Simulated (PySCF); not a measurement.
Work out the structure from these simulated measurements.

Formula: C5H6N2.

| Item | Value |
| --- | --- |
| Dipole | 3.45 D [PBE0/pcSseg-1] |
| 13C NMR | chemical shifts (computed TMS as zero) by class: 147.0 (1 C), 144.1 (1 C), 139.6 (1 C), 128.5 (1 C), 122.8 (1 C) ppm [GIAO PBE0/pcSseg-1] |
| Rotational structure | rotational constants A, B, C: 5.858, 2.706, 1.853 GHz [GFN2-xTB] |
| 1H NMR | chemical shifts (computed TMS as zero) by class: 8.29 (1 H), 8.24 (1 H), 7.18 (1 H), 6.94 (1 H), 3.36 (2 H) ppm [GIAO PBE0/pcSseg-1] |
| NMR, other nuclei | isotropic shieldings of nuclei other than C and H, by class: -96 (1 N), 198 (1 N) ppm [GIAO PBE0/pcSseg-1] |

Electronic properties: PySCF, gas phase, density fitting. Levels stand in brackets. Geometry: GFN2-xTB; no solvent, vibrations or thermal averaging. Each NMR value is the plain mean over a class of atoms that symmetry, rotation or inversion makes alike.

Question: Give a SMILES that accounts for the data.

Answer: Numbering: `[NH2:1][c:2]1[cH:3][cH:4][cH:5][n:6][cH:7]1`. Its formula, C5H6N2, gives 4 degrees of unsaturation: 1 ring and 3 π bonds in the structure found (Kekulé form). 5 carbons fall into 5 classes; from least to most shielded: aromatic carbon bearing nitrogen [C2] (147.0 ppm), aromatic CH next to a ring nitrogen [C5] (144.1 ppm), aromatic CH next to a ring nitrogen [C7] (139.6 ppm), aromatic CH carbon [C4] (128.5 ppm), aromatic CH carbon [C3] (122.8 ppm). Hydrogen classes from least to most shielded: 1 H on an aromatic CH next to a ring nitrogen, C7 (8.29 ppm), 1 H on an aromatic CH next to a ring nitrogen, C5 (8.24 ppm), 1 H on an aromatic CH carbon, C4 (7.18 ppm), 1 H on an aromatic CH carbon, C3 (6.94 ppm), 2 H on an aniline-type nitrogen, N1 (3.36 ppm). The other shieldings belong to: -96 ppm, pyridine-type nitrogen [N6]; 198 ppm, aniline-type nitrogen [N1]. By its constants the optimised geometry is an asymmetric top. Structure: `Nc1cccnc1`. The assignments are read from this structure; whether some other isomer fits the data as well wasn't checked.

Shape of the structure used: `[NH2:1][c:2]1[cH:3][cH:4][cH:5][n:6][cH:7]1`: H–N1–C2–C3 -163°, H–N1–C2–C3 -21°.

Run time: the PBE0/pcSseg-1 NMR shielding run behind this (13 atoms in its input) took 15 s of wall time on one thread (processor not recorded).
